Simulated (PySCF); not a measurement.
**Deuteron quadrupole couplings in `C/C=C\C1=C(F)[SiH2]C=C1Cl`**

Species: C7H8ClFSi.
Z-matrix (Å and degrees, GFN2-xTB geometry), rows numbered from 1:
```
C 
C   1  1.4894
C   2  1.3310  1  126.24
C   3  1.4558  2  126.02  1     3.02
C   4  1.3487  3  127.66  2    45.76
F   5  1.3488  4  122.39  3     1.46
Si  5  1.8947  4  112.57  3   177.96
C   7  1.8796  5   87.59  4     0.30
C   8  1.3366  7  109.48  5    -0.58
Cl  9  1.7243  4  118.04  3     2.67
H   1  1.0878  2  111.43  3    19.41
H   1  1.0903  2  110.02  3  -100.33
H   1  1.0888  2  110.16  3   140.80
H   2  1.0823  1  115.37  3  -178.53
H   3  1.0829  2  119.36  1  -175.33
H   7  1.4608  5  112.52  4   115.43
H   7  1.4597  5  112.42  4  -114.93
H   8  1.0752  7  128.48  5   179.05
```

Level: PBE0/pcSseg-1 (PySCF, non-relativistic); Q(2H) = 0.00286 b; rigid geometry, the same for H and D, with no vibrational averaging.

Question: Rank these positions by the coupling χzz of a deuteron there, largest first.
A. H14 (vinylic hydrogen)
B. H17 (Si–H hydrogen)
C. H18 (vinylic hydrogen)
D. H11 (methyl hydrogen)

Answer: C (230 kHz), A (217 kHz), D (209 kHz), B (111 kHz).

Q: Give the electric field gradient Vzz (the principal value of largest size), its asymmetry and the 2H coupling at each hydrogen.

A: 
```csv
atom,bonded to,bond length (Å),Vzz (au),η,χzz (kHz)
H11,C1,1.088,0.3114,0.03,209
H12,C1,1.090,0.3108,0.02,209
H13,C1,1.089,0.3127,0.03,210
H14,C2,1.082,0.3229,0.06,217
H15,C3,1.083,0.3202,0.09,215
H16,Si7,1.461,0.1637,0.01,110
H17,Si7,1.460,0.1645,0.01,111
H18,C8,1.075,0.3429,0.05,230
```

Q: Average by the element that carries the hydrogen.

A: on C: 215 kHz over 6 positions, mean bond length 1.085 Å; on Si: 110 kHz over 2 positions, mean bond length 1.460 Å.

Q: How does χzz go with the bond length over the 6 C–H bonds?

A: A straight-line fit has a slope of -14.3 kHz for each 0.01 Å, with a correlation coefficient of -0.97, over lengths from 1.075 to 1.090 Å. The longer bonds have the smaller couplings here.

Q: A static deuteron (I = 1) shows a doublet split by (3/2)χ, (3/4)χ(1 + η) and (3/4)χ(1 − η) with the field along z, y and x of the gradient. What are these for H14?

A: With |χ| = 217.0 kHz and η = 0.056: 325, 172 and 154 kHz, to first order and without motion.

Isolated species at its GFN2-xTB geometry (one conformer only). GFN2-xTB bond lengths can be off by several hundredths of an ångström, more for odd bonds, and the gradients follow them. With so small a basis the couplings can be 20 % off.

Time and hardware: the PBE0/pcSseg-1 NMR shielding run behind this (18 atoms in its input) took 1.7 min on one thread of Arm Neoverse N1, with a peak memory of 1.1 GiB. The host was shared with other jobs, which can slow a run.
